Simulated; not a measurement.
Polarisability of the francium ion Fr7+, [Hg], at imaginary frequency. All-electron calculation, scalar-relativistic Kohn-Sham, exchange-only LDA, spin-polarised, spherical densities, finite nucleus; Fermi nuclear charge, rms radius 5.6951 fm. Program: a radial shooting solver on a logarithmic mesh with Libxc functionals. Response by self-consistent Sternheimer equations with the Hartree and adiabatic exchange-only LDA kernel, the relativistic mass of each level held fixed and spin-orbit coupling left out.

| w (hartree) | alpha1(iw) (bohr^3) | alpha2(iw) (bohr^5) |
|---|---|---|
| 0.00266 | 3.764 | 5.633 |
| 0.0143 | 3.763 | 5.633 |
| 0.0360 | 3.760 | 5.631 |
| 0.0697 | 3.749 | 5.626 |
| 0.118 | 3.721 | 5.611 |
| 0.186 | 3.660 | 5.578 |
| 0.280 | 3.539 | 5.510 |
| 0.413 | 3.320 | 5.372 |
| 0.605 | 2.969 | 5.108 |
| 0.892 | 2.484 | 4.623 |
| 1.35 | 1.924 | 3.823 |
| 2.12 | 1.356 | 2.734 |
| 3.59 | 0.8057 | 1.593 |
| 6.94 | 0.3444 | 0.6730 |
| 17.5 | 0.08841 | 0.1470 |

Static values: alpha1 = 3.764 bohr^3 (0.5578 angstrom^3; uncoupled 6.760), alpha2 = 5.634 bohr^5, alpha3 = 21.18 bohr^7. C6 = 15.91, C8 = 140.9, triple-dipole C9 = 39.94 atomic units. One-pole (London) frequency 4 C6 / (3 alpha1^2) = 1.497 hartree, against 3.730 for minus the highest occupied eigenvalue.

Timing: the run behind this took 1.3 s of wall time on one thread (processor not recorded).
